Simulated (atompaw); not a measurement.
## phosphorus (P) PAW (atompaw): all-electron and pseudo phase curves

| Property | Result |
| --- | --- |
| Element | phosphorus (P) |
| Generator | atompaw 4.2.0.5 |
| Type | PAW |
| Functional | PBEsol |
| Relativity | non-relativistic |
| Frozen core | [Ne] |
| Valence charge | 5 |
| Reference configuration | 3s2 3p3 |
| Partial waves | 3s (bound): rc 1.70 bohr; 3s channel at -0.25 Ry: rc 1.70 bohr; 3p (bound): rc 1.30 bohr; 3p channel at 0.05 Ry: rc 1.30 bohr |
| Local potential | troulliermartins scheme with l = 2 at 0.5 Ry, radius 1.35 bohr |
| Core correction | smooth core density matched at 0.85 bohr |
| Augmentation charge | sinc compensation charge, radius 1.35 bohr; PAW radius 1.70 bohr; waves and projectors: custom rrkj vanderbiltortho |

The phase is arctan(r·u′/u) with u = r·R(r), unwrapped; energies in Ry, scanned from -3 to 5 Ry. A pole is an energy at which the radial function vanishes at the test radius. The pseudo phase is shifted by a multiple of π to meet the all-electron one at the reference energy, and phase errors are pseudo minus all-electron; the curves can meet again beyond the range given. Levels narrower than the energy grid can be missing from the lists of poles.

| channel | radius (bohr) | reference energy (Ry) | poles, all-electron | poles, pseudo | unbroken range about the reference energy with phases within 0.05 rad | phase error 1 Ry above the reference energy (rad) |
| --- | --- | --- | --- | --- | --- | --- |
| s | 1.70 | -1.02 | 3.26 | 3.17, 4.57 | below 4.0 | +0.000 |
| p | 1.70 | -0.40 | 4.26 | 4.31 | the whole range | +0.000 |

Note: ghost state, extra bound levels that the all-electron valence spectrum of the same l lacks: p at -55.4 eV. A true bound ghost makes a file unfit for plane-wave use.

Phases in the s channel:

```
E (Ry)  all-electron  pseudo
 -3.00         0.997   0.997
 -2.52         0.872   0.871
 -2.04         0.667   0.667
 -1.56         0.320   0.320
 -1.08        -0.195  -0.195
 -0.60        -0.690  -0.690
 -0.12        -1.010  -1.010
  0.36        -1.200  -1.200
  0.84        -1.318  -1.319
  1.32        -1.399  -1.399
  1.80        -1.457  -1.458
  2.28        -1.502  -1.504
  2.76        -1.539  -1.542
  3.24        -1.570  -1.576
  3.72        -1.597  -1.613
  4.20        -1.621  -1.750
  4.68        -1.645  -4.734
```

Timing: the atompaw run behind this took 0.35 s of wall time on one thread (processor not recorded).
